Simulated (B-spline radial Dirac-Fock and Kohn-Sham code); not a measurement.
## Rf⁶⁺: non-radiative channels of the 4d5/2 vacancy

System: the Rf⁶⁺ ion, [Rn] 5f12 (tabulated as the ground configuration, which this calculation does not bear out).

Model: independent-particle radiative and Coulomb Auger rates from relativistic LDA hole-state orbitals, with Dirac-Fock energies. Program: a radial B-spline solver. Kinetic energies are configuration averages from the vacuum level; the two-hole energies are estimated from single-hole states.

| transition | kinetic energy (eV) | width (meV) | share (%) |
| --- | --- | --- | --- |
| N5-N7O3 | – | 881 | 14.0 |
| N5-N6O5 | – | 789 | 12.5 |
| N5-N7O4 | – | 919 | 14.6 |
| N5-N7O5 | – | 1560 | 24.7 |
| N5-N7P1 | – | 209 | 3.3 |
| N5-N7P2 | – | 195 | 3.1 |
| N5-N7O7 | – | 168 | 2.7 |
| N5-N7P3 | – | 151 | 2.4 |
| N5-O5O5 | 703.4 | 145 | 2.3 |
| N5-O5O7 | 866.3 | 136 | 2.2 |

A dash stands for an energy that rests on an unreliable hole state.

Coster-Kronig rates are the weakest part of this model and often come out 1.5 to 2.5 times too large. The listed channels hold 82 % of the non-radiative rate. Summed by principal shells, of 6.30 eV in all: NNO 71.7 %, NOO 17.4 %, NNP 9.6 %, NOP 1.3 %.
